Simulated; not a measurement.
CrC6O6⁻, that is Cr(CO)6 with one electron more. Charge -1, multiplicity 2. Geometry PBE-D4/def2-SVP, that of the neutral singlet.

```csv
atom,x (Å),y (Å),z (Å)
Cr1,0.0014,-0.0010,-0.0010
C2,1.2923,0.5352,-1.2787
O3,2.0817,0.8655,-2.0581
C4,-1.2905,-0.5343,1.2763
O5,-2.0821,-0.8592,2.0558
C6,-1.1862,-0.4774,-1.3969
O7,-1.9150,-0.7677,-2.2480
C8,1.1861,0.4761,1.3970
O9,1.9090,0.7685,2.2524
C10,-0.7150,1.7516,0.0095
O11,-1.1538,2.8227,0.0175
C12,0.7175,-1.7541,-0.0103
O13,1.1547,-2.8258,-0.0155
```

At PBE-D4/def2-TZVP, r2SCAN-D4/def2-TZVP, PBE0-D4/def2-TZVP the highest occupied level of the charge -1 doublet lies above zero (up to 2.15 eV). By energy differences its removal costs 0.24 eV (vertical, to the charge 0 singlet, at PBE-D4/def2-TZVP); self-interaction error and the lack of diffuse functions both raise the level. At PBE-D4/def2-TZVP the gap within one spin of the charge -1 doublet nearly closes, so an electron or hole may be smeared out by delocalisation error.

**Question.** Estimate the α-spin orbital energies around the gap (eV) with PBE-D4/def2-TZVP, r2SCAN-D4/def2-TZVP, PBE0-D4/def2-TZVP.

**Answer.** 
| orbital | PBE-D4/def2-TZVP | r2SCAN-D4/def2-TZVP | PBE0-D4/def2-TZVP |
| --- | --- | --- | --- |
| HOMO−5 | -5.34 | -5.83 | -7.11 |
| HOMO−4 | -5.33 | -5.83 | -7.10 |
| HOMO−3 | -1.68 | -1.87 | -2.70 |
| HOMO−2 | -1.66 | -1.82 | -2.64 |
| HOMO−1 | -1.66 | -1.81 | -2.63 |
| HOMO | 2.15 | 2.07 | 1.59 |
| LUMO | 2.25 | 2.37 | 3.15 |
| LUMO+1 | 2.26 | 2.37 | 3.15 |
| LUMO+2 | 2.60 | 2.67 | 3.47 |
| LUMO+3 | 2.60 | 2.68 | 3.49 |
| LUMO+4 | 2.67 | 2.87 | 3.72 |
| LUMO+5 | 3.31 | 3.41 | 3.89 |
| β HOMO | -1.61 | -1.82 | -2.78 |
| β LUMO | 2.36 | 2.52 | 3.33 |

Wall times with 13 atoms in the input: PBE-D4/def2-TZVP single point, 42 s; r2SCAN-D4/def2-TZVP single point, 79 s; PBE0-D4/def2-TZVP single point, 4.9 min. They ran on 4 threads of Intel Xeon Platinum 8259CL. Launch command: `dft run in.yaml --threads 4 --pin off --events-out ev --progress --plain --max-ram 9574MiB`. Each time covers all that its run computed. The hosts were shared, and the program was a development build.
